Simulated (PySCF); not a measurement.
Choosing a molecule for a target property.

Each SMILES stands for a single optimised conformer of the isolated species, non-relativistic unless stated; the electronic structure was computed with PySCF and density fitting.

The conformers computed, where there is a choice (atom-mapped SMILES and torsion angles):
- `[CH3:1][NH:2][C:3]([CH3:4])=[S:5]`: C1–N2–C3–C4 180°
- `[F:1][CH2:2]/[CH:3]=[CH:4]/[O:5][SiH3:6]`: F1–C2–C3–C4 115°, C3–C4–O5–Si6 3°
- `[CH3:1][CH2:2]/[C:3]([F:4])=[CH:5]/[O:6][CH3:7]`: C1–C2–C3–F4 -74°, C3–C5–O6–C7 0°
- `[O:1]=[CH:2][c:3]1[cH:4][cH:5][c:6]([SH:7])[cH:8][cH:9]1`: O1–C2–C3–C4 180°, H–S7–C6–C5 180°
- `[CH3:1]/[CH:2]=[C:3](/[CH2:4][F:5])[O:6][CH3:7]`: C2–C3–C4–F5 -106°, C2–C3–O6–C7 158°

The conformers of `C[Si]1(C)CC=CC1` aren't listed.

Problem. Wanted: lowest singlet excitation between 3.6 eV and 5.4 eV (TDDFT PBE0/def2-SVPD) and smallest rotational constant above 1.2 GHz (GFN2-xTB), at GFN2-xTB geometries. Which candidate meets both?
A. `O=Cc1ccc(S)cc1`
B. `FC/C=C/O[SiH3]`
C. `C=C1CC(C#N)C1`
D. `CC/C(F)=C/OC`
E. `N(C(=S)C)C`
F. `N#Cc1ncno1`

Solution. F. Computed values:
| species | lowest singlet excitation | smallest rotational constant |
| --- | --- | --- |
| N(C(=S)C)C | 3.51 eV | 2.179 GHz |
| O=Cc1ccc(S)cc1 | 3.73 eV | 0.619 GHz |
| N#Cc1ncno1 | 5.20 eV | 1.758 GHz |
| CC/C(F)=C/OC | 5.69 eV | 1.309 GHz |
| FC/C=C/O[SiH3] | 6.11 eV | 0.999 GHz |
| C=C1CC(C#N)C1 | 6.72 eV | 1.539 GHz |

Problem. Wanted: dipole moment above 4 D (PBE0/def2-SVPD) and static isotropic polarisability above 60 au (PBE0/def2-SVPD), at GFN2-xTB geometries. Which candidate meets both?
A. `c1noc(n1)C#N`
B. `CNC(C)=S`
C. `C(/OC)=C(/F)CC`
D. `c1cc(C=O)ccc1S`

Solution. B. Computed values:
```
       species  dipole moment  static isotropic polarisability
C(/OC)=C(/F)CC         0.65 D                          68.2 au
  c1noc(n1)C#N         2.57 D                          53.4 au
c1cc(C=O)ccc1S         2.89 D                         111.5 au
      CNC(C)=S         4.68 D                          70.2 au
```

Problem. Wanted: HOMO–LUMO gap below 6 eV (PBE0/def2-SVPD) and lowest triplet excitation (Tamm–Dancoff) below 3.5 eV (TDA PBE0/def2-SVPD), at GFN2-xTB geometries. Which candidate meets both?
A. `FC/C=C/O[SiH3]`
B. `o1c(ncn1)C#N`
C. `CNC(C)=S`
D. `C1C=CC[Si]1(C)C`

Solution. C. Computed values:
```csv
species,HOMO–LUMO gap,lowest triplet excitation (Tamm–Dancoff)
CNC(C)=S,5.21 eV,3.17 eV
o1c(ncn1)C#N,6.57 eV,3.91 eV
FC/C=C/O[SiH3],7.29 eV,4.32 eV
C1C=CC[Si]1(C)C,7.48 eV,4.44 eV
```

Problem. Wanted: HOMO energy above -6.4 eV (PBE0/def2-SVPD) and electronic spatial extent ⟨r²⟩ about the centre of nuclear charge above 700 bohr² (PBE0/def2-SVPD), at GFN2-xTB geometries. Which candidate meets both?
A. `CNC(C)=S`
B. `FC/C=C/O[SiH3]`
C. `N#Cc1ncno1`
D. `CC/C(F)=C/OC`
E. `C=C1CC(C#N)C1`
F. `C/C=C(/CF)OC`

Solution. D. Computed values:
| species | HOMO energy | electronic spatial extent ⟨r²⟩ about the centre of nuclear charge |
| --- | --- | --- |
| N#Cc1ncno1 | -9.36 eV | 619 bohr² |
| C=C1CC(C#N)C1 | -7.66 eV | 804 bohr² |
| FC/C=C/O[SiH3] | -7.27 eV | 1102 bohr² |
| C/C=C(/CF)OC | -6.54 eV | 888 bohr² |
| CC/C(F)=C/OC | -6.36 eV | 948 bohr² |
| CNC(C)=S | -5.98 eV | 584 bohr² |

Run times: 8 timed runs behind this (TDDFT PBE0/def2-SVPD; inputs of 8 to 19 atoms) needed 14 s to 3.4 min of wall time each (median 34 s), on one thread of various Arm Neoverse and Intel Xeon processors (where recorded). Some hosts were shared, so the times are rough.
